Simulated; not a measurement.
One composition, many first guesses: Ge2Si2. Multiplicity 1 throughout.

Level of theory: PBE0-D3(BJ)/def2-TZVP, restricted.

```csv
,start,first stationary point,final structure,point group,ΔE (kcal/mol)
A,"planar ring, atoms in the order Si-Ge-Si-Ge",minimum,"planar, 5 bonds (2 Ge with 3 neighbours, 2 Si with 2 neighbours)",D2h,8.2
B,"tetrahedron, atoms in the order Si-Ge-Si-Ge",minimum,"network as at the start; three-dimensional, 6 bonds (2 Ge with 3 neighbours, 2 Si with 3 neighbours) [Si]12=[Ge]3[Si]1=[Ge]23",C2v,52.7
C,"centred triangle, atoms in the order Si-Ge-Si-Ge",minimum,"planar, 5 bonds (1 Ge with 2 neighbours, 1 Ge with 3 neighbours, 1 Si with 2 neighbours, 1 Si with 3 neighbours)",Cs,3.5
D,"rhombus, atoms in the order Si-Ge-Si-Ge",minimum,"network as at the start; planar, 5 bonds (2 Ge with 2 neighbours, 2 Si with 3 neighbours)",D2h,0.0
E,"butterfly, atoms in the order Si-Ge-Si-Ge",minimum,"network as at the start; planar, 5 bonds (2 Ge with 2 neighbours, 2 Si with 3 neighbours)",D2h,0.0
```

ΔE is the electronic energy of the final structure above the lowest one found. Bonds are judged by distance (1.2 times the sum of covalent radii, 1.32 for bridging hydrogen, 1.5 where pieces are held stiffly; atoms across a flat four-ring of two O, N, S or halogen bridges, and doubly bridged s-block atoms, are not joined). These are local relaxations, not a global search.
The multiplicity was held at 1; other spin states were not compared, and one may lie lower.
